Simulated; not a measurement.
Reaction: SeCl2 (chloro selenohypochlorite, SMILES [Se](Cl)Cl) → SeCl2 (parent SMILES Cl[Se]Cl, triplet)
Each species at its own B3LYP-D3(BJ)/def2-TZVP minimum.

Property: adiabatic triplet-singlet gap (electronic), in kJ/mol. Open shells are spin-unrestricted; no spin-orbit coupling. Cores are frozen in correlated methods (noble-gas shells, and filled d and f shells in the p block). No relativity. CBS(X,Y): correlation extrapolated as X^-3, Hartree-Fock from the larger set. A bracket is a step between two methods taken in the basis named. The UHF reference of Cl2Se (parent SMILES Cl[Se]Cl, triplet) is spin-contaminated (<S^2> up to 0.03 over the pure value in the sets run). The spin of Cl2Se (parent SMILES Cl[Se]Cl, triplet) was assumed, and the state is the lowest solution found for it.

CCSD(T)/CBS(def2-TZVPP,def2-QZVPP) + [CCSDT(Q) - CCSD(T)]/def2-SVP gives 118.1 kJ/mol.

### Question
How far off this value is PBE/def2-TZVPD, in which direction, and how far these levels: r2SCAN/def2-TZVPD, B3LYP/def2-TZVPD, wB97M-V/def2-TZVPD, CCSD(T)/CBS(def2-TZVPP,def2-QZVPP)?

### Answer
PBE gives 72.3 kJ/mol, 45.8 kJ/mol below it. Differences of the others: r2SCAN/def2-TZVPD -42.2; B3LYP/def2-TZVPD -32.5; wB97M-V/def2-TZVPD 3.1; CCSD(T)/CBS(def2-TZVPP,def2-QZVPP) 4.6 kJ/mol.
